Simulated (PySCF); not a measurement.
Compound: C4H12OSi2.
Atom-mapped SMILES: `[SiH3:1][O:2][SiH:3]1[CH2:4][CH2:5][CH2:6][CH2:7]1` (hydrogens: H8, H9, H10 on Si1; H11 on Si3; H12, H13 on C4; H14, H15 on C5; H16, H17 on C6; H18, H19 on C7)

Structure optimised with GFN2-xTB, isolated species.

Question: List the bond lengths, angles and torsions at this level.

Answer: 
```json
{"bond": "Si1–O2", "length (Å)": "1.619"}
{"bond": "O2–Si3", "length (Å)": "1.621"}
{"bond": "Si3–C4, Si3–C7", "length (Å)": "1.902"}
{"bond": "C4–C5, C6–C7", "length (Å)": "1.531"}
{"bond": "C5–C6", "length (Å)": "1.527"}
{"bond": "Si1–H8, Si1–H9, Si1–H10", "length (Å)": "1.461"}
{"bond": "Si3–H11", "length (Å)": "1.465"}
{"bond": "C4–H12, C7–H19", "length (Å)": "1.089"}
{"bond": "C4–H13, C7–H18", "length (Å)": "1.090"}
{"bond": "C5–H14, C6–H17", "length (Å)": "1.092"}
{"bond": "C5–H15, C6–H16", "length (Å)": "1.092"}
```

Bonds in one row agree within 0.01 Å and their mean is given. A selection of angles:
```json
{"angle": "O2–Si1–H8", "degrees": "104.7"}
{"angle": "O2–Si1–H9", "degrees": "107.9"}
{"angle": "H8–Si1–H9", "degrees": "112.3"}
{"angle": "H8–Si1–H10", "degrees": "112.7"}
{"angle": "Si1–O2–Si3", "degrees": "161.0"}
{"angle": "O2–Si3–C4", "degrees": "112.0"}
{"angle": "O2–Si3–C7", "degrees": "113.0"}
{"angle": "O2–Si3–H11", "degrees": "107.8"}
{"angle": "C4–Si3–C7", "degrees": "94.2"}
{"angle": "C4–Si3–H11", "degrees": "115.0"}
{"angle": "Si3–C4–C5", "degrees": "103.3"}
{"angle": "Si3–C4–H12", "degrees": "115.0"}
{"angle": "Si3–C4–H13", "degrees": "110.9"}
{"angle": "C5–C4–H12", "degrees": "110.8"}
{"angle": "C5–C4–H13", "degrees": "109.7"}
{"angle": "H12–C4–H13", "degrees": "107.1"}
{"angle": "C4–C5–C6", "degrees": "108.0"}
{"angle": "C4–C5–H14", "degrees": "111.7"}
{"angle": "C4–C5–H15", "degrees": "109.2"}
{"angle": "C6–C5–H14", "degrees": "111.1"}
{"angle": "C6–C5–H15", "degrees": "108.9"}
{"angle": "H14–C5–H15", "degrees": "107.9"}
{"angle": "C5–C6–H16", "degrees": "111.0"}
{"angle": "C5–C6–H17", "degrees": "108.8"}
{"angle": "C7–C6–H16", "degrees": "111.5"}
{"angle": "C7–C6–H17", "degrees": "109.3"}
{"angle": "C6–C7–H18", "degrees": "110.9"}
{"angle": "C6–C7–H19", "degrees": "109.4"}
{"angle": "Si3–C7–H18", "degrees": "114.7"}
{"angle": "Si3–C7–H19", "degrees": "110.4"}
```

Torsions: Si1–O2–Si3–C4 -140° (anticlinal); O2–Si3–C4–C5 -134° (anticlinal); Si3–C4–C5–C6 41° (synclinal); C4–C5–C6–C7 -52° (synclinal); C5–C6–C7–Si3 35° (synclinal); O2–Si3–C7–C6 107° (anticlinal). The mirror-image conformer, all signs reversed, is as good.

Si1 (oxygen-bound silicon) is distorted tetrahedral (angles from 104.7° to 112.7°). O2 (siloxane oxygen) is bent (angle 161.0°). The 5-membered ring Si3–C4–C5–C6–C7 has internal angles of 94.2° to 108.4°; it is puckered, 0.20 Å rms from its mean plane, widest ring torsion 52°. Si3 (oxygen-bound silicon) has angles from 94.2° to 115.0°.

Point group: C1 (no symmetry element, even within 0.4 Å). GFN2-xTB frequencies: not computed here. The numbers are those of one conformer.

Cost: the TDDFT wB97X-D/def2-SVPD run behind this (19 atoms in its input) took 35 s on one thread (processor not recorded).
